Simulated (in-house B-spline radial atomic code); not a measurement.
Ionisation energies with and without relativity, with size and susceptibility from the Dirac run. Dirac energy differences include first-order Breit, QED and recoil terms. NIST's values go from ground level to ground level; the uncertainty of those that are theory runs from under 0.1 % in few-electron ions to several per cent in heavy many-electron ones. Computed with a radial B-spline atomic code at the basis-set limit: non-relativistic Hartree-Fock and Dirac-Hartree-Fock, averages of the configuration (point nuclei without relativity, finite nuclei with it).

```csv
ion,configuration,configuration after,ionisation non-relativistic (eV),ionisation Dirac Breit and QED (eV),tabulated value (eV),tabulated kind,radius at density 0.001 (bohr),diamagnetic susceptibility (10⁻⁶ cm³/mol)
Ne3+,[He] 2s2 2p3,[He] 2s2 2p2,93.30,93.29,97.19,semi-empirical,2.155,-2.8975
Se3+,[Ar] 3d10 4s2 4p1,[Ar] 3d10 4s2,?,?,?,measured,?,?
Rh3+,[Kr] 4d6,[Kr] 4d5,45.93,45.34,42,tabulated theory,3.149,-20.779
Ag3+,[Kr] 4d8,[Kr] 4d7,?,?,?,tabulated theory,?,?
In3+,[Kr] 4d10,[Kr] 4d9,55.47,54.70,55.45,measured,2.939,-20.109
Ba3+,[Kr] 4d10 5s2 5p5,[Kr] 4d10 5s2 5p4,46.69,47.04,47,semi-empirical,3.572,-30.548
At3+,[Xe] 4f14 5d10 6s2 6p2,[Xe] 4f14 5d10 6s2 6p1,?,?,?,semi-empirical,?,?
Cf3+,[Rn] 5f9,[Rn] 5f8,46.51,37.42,37.7,semi-empirical,3.367,-38.792
Es3+,[Rn] 5f10,[Rn] 5f9,48.06,38.55,38.8,semi-empirical,3.332,-38.337
Sg3+,[Rn] 5f14 6d3,[Rn] 5f14 6d2,35.24,33.22,35.5,semi-empirical,3.649,-40.794
```

(1) Fill in the row of Se3+.

(2) Fill in the row of Ag3+.

(3) Fill in the row of At3+.

Results:

(1) ionisation non-relativistic (eV): 41.72; ionisation Dirac Breit and QED (eV): 41.81; tabulated value (eV): 42.947; radius at density 0.001 (bohr): 3.303; diamagnetic susceptibility (10⁻⁶ cm³/mol): -14.768.

(2) ionisation non-relativistic (eV): 50.70; ionisation Dirac Breit and QED (eV): 50.02; tabulated value (eV): 49; radius at density 0.001 (bohr): 3.043; diamagnetic susceptibility (10⁻⁶ cm³/mol): -20.525.

(3) ionisation non-relativistic (eV): 35.74; ionisation Dirac Breit and QED (eV): 36.67; tabulated value (eV): 39.65; radius at density 0.001 (bohr): 3.791; diamagnetic susceptibility (10⁻⁶ cm³/mol): -37.221.

Cost: 40 timed runs behind this took 0.02 to 2.2 s of wall time each (median 0.45 s), on one thread (processor not recorded).
